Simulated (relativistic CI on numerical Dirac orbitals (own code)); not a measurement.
# Slater and spin-orbit integrals, Es⁹⁵⁺

Computed by Dirac-Coulomb-Breit CI, KLI orbitals optimised for each configuration, QED by a radiative potential, unscaled Slater integrals (own radial code, finite nucleus).

Slater integrals F^k, G^k are unscaled and averaged over j, outside the closed core 1s2; ζ comes from projecting the Hamiltonian with its Breit term on Σ l·s of the shell.

- 2s 2p: G^1(2s,2p) = 2.2368e+06, ζ(2p) = 3.2124e+07 cm⁻¹; <r>(2s) = 0.04859, <r^2>(2s) = 0.002863, <r>(2p) = 0.0455, <r^2>(2p) = 0.002571 (bohr units).
- 2p2: F^2(2p,2p) = 1.9975e+06, ζ(2p) = 3.2104e+07 cm⁻¹; <r>(2p) = 0.04553, <r^2>(2p) = 0.002574 (bohr units).
- 2p 3s: ζ(2p) = 3.2375e+07, G^1(2p,3s) = 236170 cm⁻¹; <r>(2p) = 0.04542, <r^2>(2p) = 0.002562, <r>(3s) = 0.1169, <r^2>(3s) = 0.01577 (bohr units).

Averages of the first 10 configurations, taken without configuration mixing, which lowers the lowest level and can move excited configurations by several eV; other configurations of the list can lie among them:

| Configuration | Parity | States | Average energy above the lowest level (eV) |
| --- | --- | --- | --- |
| 2s2 | even | 1 | 13.3 |
| 2s 2p | odd | 12 | 4312.9 |
| 2p2 | even | 15 | 8707.3 |
| 2p 3s | odd | 12 | 26798.7 |
| 2p 3p | even | 36 | 28083.3 |
| 2s 3s | even | 4 | 22445.4 |
| 2s 3p | odd | 12 | 23741.5 |
| 2s 3d | even | 20 | 24627.8 |
| 2s 4s | even | 4 | 29975.4 |
| 2s 4p | odd | 12 | 30510.4 |

Run time: the run behind this took 0.94 s of wall time on one thread (processor not recorded).
